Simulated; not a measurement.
Tl XXVII, 55 electrons, occupied as [Kr] 4d10 4f8 5f1 (not the ground configuration). All-electron calculation, scalar-relativistic Kohn-Sham, exchange-only r2SCAN, spin-polarised, spherical densities, finite nucleus; open shells are filled with parallel spins first (spin-orbit coupling, left out, can overturn this in heavy ions); meta-GGA in the generalised Kohn-Sham scheme; Fermi nuclear charge, rms radius 5.4759 fm. Program: a radial shooting solver on a logarithmic mesh with Libxc functionals.

X-ray form factor f0, the Fourier transform of the density (f0(0) = 55):

| sin(theta)/lambda (1/angstrom) | f0 (electrons) |
|---|---|
| 0.05 | 54.882 |
| 0.1 | 54.530 |
| 0.15 | 53.954 |
| 0.2 | 53.168 |
| 0.25 | 52.191 |
| 0.3 | 51.046 |
| 0.4 | 48.347 |
| 0.5 | 45.269 |
| 0.6 | 41.993 |
| 0.8 | 35.424 |
| 1 | 29.503 |
| 1.25 | 23.654 |
| 1.5 | 19.616 |
| 2 | 15.186 |

The calculation behind this took 0.26 s (wall time) on one thread of Arm Neoverse N1. The host was shared with other jobs.
